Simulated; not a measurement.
Values are calculated unless marked as measured or tabulated.
All-electron atom: P in [Ne] 3s2 3p3 (the NIST ground configuration).

Code: a radial shooting solver on a logarithmic mesh with Libxc functionals. Model: Dirac Kohn-Sham, LDA (Slater exchange, Perdew-Wang correlation), spin-unpolarised, spherical densities, finite nucleus; open shells fill j = l - 1/2 first; Fermi nuclear charge, rms radius 3.1889 fm.

Energy parts (Ry):
total: -681.58182
kinetic: 683.45965
electron-nucleus: -1628.21055
Hartree: 306.85882
exchange-correlation: -43.68974

Orbitals (lengths in bohr, moments of r in powers of bohr):
orbital,occ.,eigenvalue (Ry),<r^4>
1s1/2,2,-152.5719,0.0005460
2s1/2,2,-12.72260,0.1941
2p1/2,2,-9.19320,0.1921
2p3/2,4,-9.12591,0.1953
3s1/2,2,-1.02903,30.21
3p1/2,2,-0.41315,89.46
3p3/2,1,-0.40910,91.01

The highest occupied level is 3p3/2 at -5.566 eV. For comparison, the ionisation energy in NIST's Atomic Spectra Database is 10.487 eV (measured). In exact Kohn-Sham theory the highest level is minus the ionisation energy, but local and semilocal functionals leave it too shallow, through self-interaction and a potential that decays too fast; potentials with the right tail come closer. The density falls to 0.001 e/bohr^3 at r = 4.28 bohr. Summed over all electrons, <r^2> = 31.17 bohr^2, which gives a Langevin (diamagnetic) susceptibility term of -24.7 x 10^-6 cm^3/mol.

Beside tabulated values, note that spin-unpolarised runs miss the spin-polarisation part of the exchange energy of open shells.

Time and hardware: the run behind this took 0.07 s of wall time on one thread (processor not recorded).
